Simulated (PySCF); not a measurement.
Isomers of C7H10O.

All values: PBE0/def2-SVPD (PySCF) at GFN2-xTB geometries, gas phase, one conformer each. Core orbitals are frozen in the response; Δα² is half the sum of the squared differences of the principal polarisabilities.

(1) Rank by dipole moment, highest first.
A. `[CH3:1][C:2]1=[CH:3][C:4](=[O:5])[CH2:6][CH2:7][CH2:8]1` with C2–C3–C4–O5 179°, C3–C4–C6–C7 33°, C4–C6–C7–C8 -58°, C6–C7–C8–C2 53°
B. `[CH2:1]=[C:2](/[CH:3]=[CH:4]\[CH3:5])[C:6]([CH3:7])=[O:8]` with C1–C2–C3–C4 137°, C1–C2–C6–C7 140°
C. `[CH2:1]=[CH:2]/[CH:3]=[CH:4]/[C:5](=[CH2:6])[O:7][CH3:8]` with C1–C2–C3–C4 180°, C3–C4–C5–C6 180°, C4–C5–O7–C8 180°
D. `[CH2:1]=[CH:2]/[CH:3]=[C:4]1\[CH2:5][C@H:6]1[CH2:7][OH:8]` with C1–C2–C3–C4 179°, C5–C6–C7–O8 -79°, C6–C7–O8–H -56°
E. `O=C1[C@H]2CC[C@@H]1CC2`

(2) Rank by HOMO–LUMO gap, lowest first.
A. `[CH2:1]=[CH:2]/[CH:3]=[CH:4]/[C:5](=[CH2:6])[O:7][CH3:8]` with C1–C2–C3–C4 180°, C3–C4–C5–C6 180°, C4–C5–O7–C8 180°
B. `O=C1[C@H]2CC[C@@H]1CC2`
C. `[CH2:1]=[C:2](/[CH:3]=[CH:4]\[CH3:5])[C:6]([CH3:7])=[O:8]` with C1–C2–C3–C4 137°, C1–C2–C6–C7 140°
D. `[CH2:1]=[CH:2]/[CH:3]=[C:4]1\[CH2:5][C@H:6]1[CH2:7][OH:8]` with C1–C2–C3–C4 179°, C5–C6–C7–O8 -79°, C6–C7–O8–H -56°
E. `[CH2:1]=[CH:2][C@@H:3]1[CH:4]=[CH:5][O:6][C@@H:7]1[CH3:8]` with C1–C2–C3–C4 -128°
F. `[CH3:1][O:2][C:3]1=[CH:4][CH:5]=[CH:6][CH2:7][CH2:8]1` with C1–O2–C3–C4 1°, C3–C4–C5–C6 14°, C5–C6–C7–C8 -32°, C6–C7–C8–C3 45°, O2–C3–C8–C7 150° (1-methoxy-1,3-cyclohexadiene)

(3) Rank by HOMO energy, lowest first.
A. `[CH3:1][C:2]1=[CH:3][C:4](=[O:5])[CH2:6][CH2:7][CH2:8]1` with C2–C3–C4–O5 179°, C3–C4–C6–C7 33°, C4–C6–C7–C8 -58°, C6–C7–C8–C2 53° (3-methyl-2-cyclohexen-1-one)
B. `[CH2:1]=[CH:2]/[CH:3]=[C:4]1\[CH2:5][C@H:6]1[CH2:7][OH:8]` with C1–C2–C3–C4 179°, C5–C6–C7–O8 -79°, C6–C7–O8–H -56°
C. `[O:1]=[CH:2][C@:3]12[CH2:4][CH2:5][C@H:6]([CH2:7]1)[CH2:8]2` with O1–C2–C3–C4 0°
D. `[CH2:1]=[CH:2]/[CH:3]=[CH:4]\[CH:5]=[CH:6]\[CH2:7][OH:8]` with C1–C2–C3–C4 179°, C3–C4–C5–C6 179°, C5–C6–C7–O8 -9°, C6–C7–O8–H -56°
E. `O1C=CCC(C)=C1C`
F. `[CH2:1]=[C:2](/[CH:3]=[CH:4]\[CH3:5])[C:6]([CH3:7])=[O:8]` with C1–C2–C3–C4 137°, C1–C2–C6–C7 140°

## Answers

(1) A (4.58 D), E (3.23 D), B (3.00 D), D (1.48 D), C (0.99 D).

(2) A (4.89 eV), F (5.38 eV), C (5.57 eV), D (5.78 eV), E (6.25 eV), B (6.51 eV).

(3) C (-7.33 eV), F (-7.11 eV), A (-6.97 eV), B (-6.64 eV), D (-6.19 eV), E (-5.82 eV).

All values together:

```
                     SMILES  μ (D)  HOMO (eV)  LUMO (eV)  α (Å³)  Δα (Å³)
         C=C/C=C1\C[C@H]1CO   1.48      -6.64      -0.85   14.42    11.60
               COC1=CCCC=C1   1.05      -5.90      -0.47   12.68     5.64
             CC1=CC(=O)CCC1   4.58      -6.97      -1.33   12.57     6.06
C[C@]12C[C@H](C1)[C@@H]2C=O   3.17      -7.30      -0.95   11.76     2.20
          C=C(/C=C\C)C(C)=O   3.00      -7.11      -1.54   13.10     4.95
     O=C1[C@H]2CC[C@@H]1CC2   3.23      -6.86      -0.36   11.27     0.72
             C=C/C=C\C=C\CO   1.45      -6.19      -1.35   16.09    16.81
            C=C/C=C/C(=C)OC   0.99      -6.16      -1.26   15.80    15.11
     O=C[C@]12CC[C@H](C1)C2   3.16      -7.33      -0.88   11.60     2.39
     C=C[C@@H]1C=CO[C@@H]1C   0.88      -6.24       0.00   12.49     4.89
             CC1=C(C)OC=CC1   0.86      -5.82       0.35   12.39     5.38
               COC1=CC=CCC1   0.85      -5.67      -0.29   12.86     6.11
```

Conformers: `[CH2:1]=[CH:2]/[CH:3]=[C:4]1\[CH2:5][C@H:6]1[CH2:7][OH:8]` with C1–C2–C3–C4 179°, C5–C6–C7–O8 -79°, C6–C7–O8–H -56°; `[CH3:1][O:2][C:3]1=[CH:4][CH2:5][CH2:6][CH:7]=[CH:8]1` with C1–O2–C3–C4 0°, C3–C4–C5–C6 32°, C4–C5–C6–C7 -44°, C5–C6–C7–C8 31°, O2–C3–C8–C7 166°; `[CH3:1][C:2]1=[CH:3][C:4](=[O:5])[CH2:6][CH2:7][CH2:8]1` with C2–C3–C4–O5 179°, C3–C4–C6–C7 33°, C4–C6–C7–C8 -58°, C6–C7–C8–C2 53°; `[CH3:1][C@:2]12[CH2:3][C@H:4]([CH2:5]1)[C@@H:6]2[CH:7]=[O:8]` with C4–C6–C7–O8 66°; `[CH2:1]=[C:2](/[CH:3]=[CH:4]\[CH3:5])[C:6]([CH3:7])=[O:8]` with C1–C2–C3–C4 137°, C1–C2–C6–C7 140°; `[CH2:1]=[CH:2]/[CH:3]=[CH:4]\[CH:5]=[CH:6]\[CH2:7][OH:8]` with C1–C2–C3–C4 179°, C3–C4–C5–C6 179°, C5–C6–C7–O8 -9°, C6–C7–O8–H -56°; `[CH2:1]=[CH:2]/[CH:3]=[CH:4]/[C:5](=[CH2:6])[O:7][CH3:8]` with C1–C2–C3–C4 180°, C3–C4–C5–C6 180°, C4–C5–O7–C8 180°; `[O:1]=[CH:2][C@:3]12[CH2:4][CH2:5][C@H:6]([CH2:7]1)[CH2:8]2` with O1–C2–C3–C4 0°; `[CH2:1]=[CH:2][C@@H:3]1[CH:4]=[CH:5][O:6][C@@H:7]1[CH3:8]` with C1–C2–C3–C4 -128°; `[CH3:1][O:2][C:3]1=[CH:4][CH:5]=[CH:6][CH2:7][CH2:8]1` with C1–O2–C3–C4 1°, C3–C4–C5–C6 14°, C5–C6–C7–C8 -32°, C6–C7–C8–C3 45°, O2–C3–C8–C7 150°.

Cost: 12 timed runs behind this (TDDFT PBE0/def2-SVPD; inputs of 18 atoms) took 37 s to 1.9 min of wall time each (median 64 s), on one thread of various Arm Neoverse and Intel Xeon processors (where recorded). Some hosts were shared, so the times are rough.
